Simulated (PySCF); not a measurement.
## Computed vibrations of [Tl(CCH)2]−

[Tl(CCH)2]− (singlet). PySCF 2.14.0, RKS BP86, Tl def2-SVP with ECP60, C def2-SVP, H def2-SVP; non-relativistic Hamiltonian with scalar-relativistic core potentials where named; density fitting; no spin-orbit coupling. Central differences of gradients.

```xyz
7

Tl    0.0000    0.0000    0.0000
C     0.0000    0.0000    2.8129
C     0.0000    0.0000    4.0668
H     0.0000    0.0000    5.1534
C     0.0000    0.0000   -2.8129
C     0.0000    0.0000   -4.0668
H     0.0000    0.0000   -5.1534
```

Run from Python with OMP_NUM_THREADS=2. Where DIIS fails, smearing, a level shift and second-order steps follow.
It took 26 s on 2 threads of Arm Neoverse V2, on a shared host.

Question: What are the harmonic wavenumbers and infrared intensities?

Answer: Modes are labelled in D∞h; negative numbers are unstable modes, those under 60 cm⁻¹ near the noise; a finer grid moves soft modes by up to 10 cm⁻¹.
```
cm⁻¹  km/mol  symmetry
-164       –        πu
-164       –        πu
 -54       –        πg
 -54       –        πg
 -24       –        πu
 -24       –        πu
 115   293.1       σu+
 195     0.0       σg+
 596    91.6        πu
 596    91.6        πu
 596     0.0        πg
 596     0.0        πg
1886     0.0       σu+
1887     0.0       σg+
3308    11.3       σu+
3308     0.0       σg+
```

Question: Is this a minimum?

Answer: No: 4 unstable (and 2 more above −25 cm⁻¹, within the noise); the lowest moves the atoms so:
```
Tl  -0.04 -0.03  0.00
C    0.36  0.32  0.00
C   -0.04 -0.03  0.00
H   -0.38 -0.34  0.00
C    0.36  0.32  0.00
C   -0.04 -0.03  0.00
H   -0.38 -0.34  0.00
```
